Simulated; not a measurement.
All-electron atom: Th VI in [Hg] 6p5.

Calculated with a radial shooting solver on a logarithmic mesh with Libxc functionals: scalar-relativistic Kohn-Sham, r2SCAN, spin-polarised, spherical densities, finite nucleus; open shells are filled with parallel spins first (spin-orbit coupling, left out, can overturn this in heavy ions); meta-GGA in the generalised Kohn-Sham scheme; Fermi nuclear charge, rms radius 5.7848 fm.

Energy parts (eV):
total: -719251.87
kinetic: 837538.72
electron-nucleus: -1808990.34
Hartree: 264508.22
exchange-correlation: -12308.46

Orbitals (lengths in bohr, moments of r in powers of bohr; <r^-3> diverges for s and p1/2):
| orbital | occ. | eigenvalue (eV) | <r^2> | <r^-3> |
|---|---|---|---|---|
| 1s up | 1 | -110084.9 | 0.0002786 | - |
| 1s down | 1 | -110084.8 | 0.0002786 | - |
| 2s up | 1 | -20489.19 | 0.004173 | - |
| 2s down | 1 | -20489.18 | 0.004173 | - |
| 2p up | 3 | -17162.14 | 0.003690 | 43300 |
| 2p down | 3 | -17162.10 | 0.003690 | 43300 |
| 3s up | 1 | -5185.756 | 0.02669 | - |
| 3s down | 1 | -5185.732 | 0.02669 | - |
| 3p up | 3 | -4253.217 | 0.02841 | 10440 |
| 3p down | 3 | -4253.186 | 0.02841 | 10440 |
| 3d up | 5 | -3412.409 | 0.02365 | 1179 |
| 3d down | 5 | -3412.375 | 0.02365 | 1179 |
| 4s up | 1 | -1348.153 | 0.1240 | - |
| 4s down | 1 | -1348.091 | 0.1240 | - |
| 4p up | 3 | -1042.055 | 0.1439 | 2707 |
| 4p down | 3 | -1041.993 | 0.1439 | 2707 |
| 4d up | 5 | -722.2296 | 0.1579 | 277.7 |
| 4d down | 5 | -722.1598 | 0.1579 | 277.7 |
| 4f up | 7 | -380.3975 | 0.1610 | 61.08 |
| 4f down | 7 | -380.3216 | 0.1610 | 61.09 |
| 5s up | 1 | -334.8847 | 0.5453 | - |
| 5s down | 1 | -334.7210 | 0.5456 | - |
| 5p up | 3 | -241.6206 | 0.6904 | 615.1 |
| 5p down | 3 | -241.5103 | 0.6903 | 614.5 |
| 5d up | 5 | -139.6872 | 0.9737 | 51.23 |
| 5d down | 5 | -139.5172 | 0.9697 | 51.33 |
| 6s up | 1 | -92.5660 | 2.528 | - |
| 6s down | 1 | -91.4992 | 2.519 | - |
| 6p up | 3 | -68.0799 | 3.459 | 118.8 |
| 6p down | 2 | -66.8949 | 3.469 | 119.1 |

The highest occupied level is 6p down at -66.895 eV. Summed over all electrons, <r^2> = 42.75 bohr^2, which gives a Langevin (diamagnetic) susceptibility term of -33.9 x 10^-6 cm^3/mol. The electron density at the nucleus is 5.726e+06 e/bohr^3 (large components only). The density falls to 0.001 e/bohr^3 at r = 3.35 bohr. Spin moment in Bohr magnetons: 1.

Timing: the run behind this took 0.41 s of wall time on one thread (processor not recorded).
